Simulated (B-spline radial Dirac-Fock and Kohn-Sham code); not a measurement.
## Cm⁶⁺: non-radiative channels of the 4f5/2 vacancy

System: Cm⁶⁺, configuration 1s2 2s2 2p6 3s2 3p6 3d10 4s2 4p6 4d10 4f14 5s2 5p6 5d10 5f4 6s2 6p6, inside a Watson sphere of charge -6 and radius 1.8 Å (a model of the Madelung potential; inside it an electron's potential energy is raised by 48.0 eV).

The run's input, task.json:

```json
{"items": [{
  "Z": 96,
  "q": 6,
  "cfg": [[1, 0, 2], [2, 0, 2], [2, 1, 6], [3, 0, 2], [3, 1, 6], [3, 2, 10], [4, 0, 2], [4, 1, 6], [4, 2, 10], [4, 3, 14], [5, 0, 2], [5, 1, 6], [5, 2, 10], [5, 3, 4], [6, 0, 2], [6, 1, 6]],
  "A": 247,
  "rrms": 5.8153,
  "watson": [-6, 1.8],
  "do": ["binding", "quiet", "decay"],
  "holes": ["K", "L1", "L2", "L3", "M1", "M2", "M3", "M4", "M5", "N1", "N2", "N3", "N4", "N5", "N6", "N7"]
}]}
```

Command: `python xray_run.py task.json out`

Calculated with a radial finite-basis atomic code, using one-electron (LDA, Dirac) transition rates at Dirac-Fock energies. Kinetic energies are configuration averages from the vacuum level; the two-hole energies are estimated from single-hole states.

| transition | kinetic energy (eV) | width (meV) | share (%) |
| --- | --- | --- | --- |
| N6-O1O6 | 38.39 | 23.3 | 6.6 |
| N6-O3O4 | 54.43 | 41.5 | 11.7 |
| N6-O3O5 | 67.29 | 33.5 | 9.4 |
| N6-O2P1 | 67.45 | 6.84 | 1.9 |
| N6-O2P3 | 112.3 | 7.19 | 2.0 |
| N6-O2O6 | 114.4 | 23.0 | 6.5 |
| N6-O4O4 | 169.8 | 5.24 | 1.5 |
| N6-O4O5 | 180.9 | 11.2 | 3.1 |
| N6-O3O6 | 187.8 | 36.3 | 10.2 |
| N6-O4O6 | 303.7 | 33.4 | 9.4 |
| N6-O5O6 | 314.3 | 49.4 | 13.9 |
| N6-O6P1 | 387.4 | 4.83 | 1.4 |
| N6-O6P2 | 415.3 | 4.62 | 1.3 |
| N6-O6P3 | 431.8 | 7.18 | 2.0 |
| N6-O6O6 | 435.2 | 6.97 | 2.0 |
| N6-O6O7 | 436.9 | 11.6 | 3.3 |

The listed channels hold 86 % of the non-radiative rate. Summed by principal shells, of 0.355 eV in all: NOO 83.0 %, NOP 16.7 %, NPP 0.3 %.
